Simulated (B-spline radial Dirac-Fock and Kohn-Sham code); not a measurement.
## Core-level shifts of thorium with charge state

Calculated with a B-spline atomic structure program, using Dirac-Fock ΔSCF + Breit + QED. Each ion is free and in its tabulated ground configuration. Correlation and solid-state effects are left out.

Reference: Th⁷⁰⁺, [Ar] 3d2, with K (1s) 115392.8 eV, L1 (2s) 26045.6 eV, L2 (2p1/2) 25311.3 eV, M1 (3s) 10092.1 eV. Shifts from it, in eV (a dash: the subshell is empty, belongs to an open shell averaged over j, or its hole state is left out as unreliable):

```
  ion  configuration   K (1s)  L1 (2s)  L2 (2p1/2)  M1 (3s)
Th⁷¹⁺       [Ar] 3d1   +233.9   +223.6      +227.5   +166.0
Th⁷²⁺   [Ne] 3s2 3p6   +470.2   +449.2      +457.2   +333.3
Th⁷³⁺   [Ne] 3s2 3p5   +728.0   +664.2      +678.0   +483.6
Th⁷⁴⁺   [Ne] 3s2 3p4   +988.0   +880.7      +900.7   +634.7
Th⁷⁵⁺   [Ne] 3s2 3p3  +1250.3  +1098.7           –   +786.7
Th⁷⁶⁺   [Ne] 3s2 3p2  +1514.7  +1318.3     +1349.8   +939.6
```
